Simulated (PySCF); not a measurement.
## SMILES S=Cc1ccccc1, C7H6S

Molfile (atoms numbered from 1):
```
C7H6S
     RDKit          3D

 14 14  0  0  0  0  0  0  0  0999 V2000
    3.4432   -0.9572    0.0759 S   0  0  0  0  0  0  0  0  0  0  0  0
    2.3193    0.0412   -0.5411 C   0  0  0  0  0  0  0  0  0  0  0  0
    0.8931    0.0706   -0.2340 C   0  0  0  0  0  0  0  0  0  0  0  0
    0.0759    1.0167   -0.8756 C   0  0  0  0  0  0  0  0  0  0  0  0
   -1.2877    1.0730   -0.6061 C   0  0  0  0  0  0  0  0  0  0  0  0
   -1.8508    0.1836    0.3084 C   0  0  0  0  0  0  0  0  0  0  0  0
   -1.0484   -0.7630    0.9536 C   0  0  0  0  0  0  0  0  0  0  0  0
    0.3113   -0.8198    0.6856 C   0  0  0  0  0  0  0  0  0  0  0  0
    2.6259    0.7994   -1.2808 H   0  0  0  0  0  0  0  0  0  0  0  0
    0.5240    1.7113   -1.5917 H   0  0  0  0  0  0  0  0  0  0  0  0
   -1.9148    1.8120   -1.1098 H   0  0  0  0  0  0  0  0  0  0  0  0
   -2.9217    0.2261    0.5216 H   0  0  0  0  0  0  0  0  0  0  0  0
   -1.4931   -1.4583    1.6694 H   0  0  0  0  0  0  0  0  0  0  0  0
    0.9613   -1.5494    1.1755 H   0  0  0  0  0  0  0  0  0  0  0  0
  1  2  2  0
  2  3  1  0
  3  4  2  0
  4  5  1  0
  5  6  2  0
  6  7  1  0
  7  8  2  0
  8  3  1  0
  2  9  1  0
  4 10  1  0
  5 11  1  0
  6 12  1  0
  7 13  1  0
  8 14  1  0
M  END
```

Method: TDDFT CAM-B3LYP/aug-cc-pVDZ excited states, vertical, gas phase in PySCF. Geometry: PBE0-D3(BJ)/def2-SVP.

(1) Give the one- and two-photon strengths of the lowest singlets.

## Answers

(1) δ for parallel linear polarisation; σ at the peak of a Lorentzian of half width 0.1 eV, single beam; Ω is circular over linear.
```
state  E (eV)      f  photon λ (nm)  δ (au)  σ (GM)     Ω                                  main
   S1    2.22  0.000           1116    0.37    0.00  1.50                        HOMO→LUMO 0.95
   S2    4.25  0.390            583     457    3.03  0.62                      HOMO−1→LUMO 0.94
   S3    4.52  0.057            549     107    0.80  0.90  HOMO−2→LUMO 0.84, HOMO−1→LUMO+2 0.11
   S4    5.76  0.000            430    1.11    0.01  1.50                      HOMO→LUMO+2 0.99
   S5    5.85  0.053            424     238    2.98  1.35    HOMO→LUMO+4 0.36, HOMO→LUMO+1 0.30
   S6    5.98  0.147            415    13.7    0.18  1.21  HOMO−1→LUMO+2 0.75, HOMO−2→LUMO 0.12
```

Cost: the PySCF run behind this (14 atoms in its input) took 1.7 min of wall time on one thread of Arm Neoverse N1. The host was shared, so the time is rough.
